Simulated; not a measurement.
Calculated with an electronic-structure code (gas phase, PBE0-D4/def2-TZVP geometries, no zero-point term in ΔE). CCSD(T)/CBS adds triple-zeta CCSD(T) − MP2 to the extrapolated MP2 energy (def2 sets, frozen cores). This one scheme is used for every species. Functionals use def2-TZVPP. One conformer a species, not always the lowest.

`CCB(N)O` + `CSS` → `CCSSC` + `NBO`  (substitution at a C–B bond)

Problem. Is it downhill or uphill in electronic energy at CCSD(T)/CBS, and by how much? (Estimate.)

Solution. Computed: Uphill: ΔE = +17.3 kJ/mol.

Problem. What do these levels give: LDA (SPW92), BLYP-D4, r2SCAN-D4, BLYP, HF/def2-TZVPP, MP2/def2-QZVPP? (Estimate.)

Solution. The program gave: LDA (SPW92) 16.2, BLYP-D4 11.8, r2SCAN-D4 17.2, BLYP 17.3, HF/def2-TZVPP 25.3, MP2/def2-QZVPP 12.8 kJ/mol.

Problem. What do rigid-rotor, harmonic-oscillator terms from PBE0-D4/def2-TZVP frequencies (298.15 K, 1 bar) make of the CCSD(T)/CBS value? (Best estimate.)

Solution. The program gave: ΔZPE = +2.5 kJ/mol, ΔH = +19.9 kJ/mol, ΔS = -8 J/(mol·K), ΔG = +22.3 kJ/mol. Modes under 50 cm⁻¹ make the entropy rough.

Largest T1 diagnostic among the species: 0.012.

In def2-TZVPP, CCSD(T) changes the Hartree–Fock value by −5.3 kJ/mol (the triples alone add −3.3 kJ/mol) and MP2 changes it by −10.9 kJ/mol. Leaving LDA and LC-ωPBE aside and taking each functional with its dispersion term where it has one, the values, not all of them listed here, spread over 10.4 kJ/mol, from BLYP-D4 to B97M-V.

Wall-clock times of runs on species here (7 to 13 atoms): BLYP-D4/def2-TZVPP single point (4 runs), 1.2 to 1.6 s each; r2SCAN-D4/def2-TZVPP single point (4 runs), 2.3 to 4 s each; PBE0-D4/def2-TZVP relaxation (4 runs), 13 to 24 s each; PBE0-D4/def2-TZVP vibrational analysis (4 runs), 57 s to 2 min each. They ran on 2 to 4 threads of Intel Xeon 6975P-C (where recorded). Some hosts were shared, and the program was a development build.
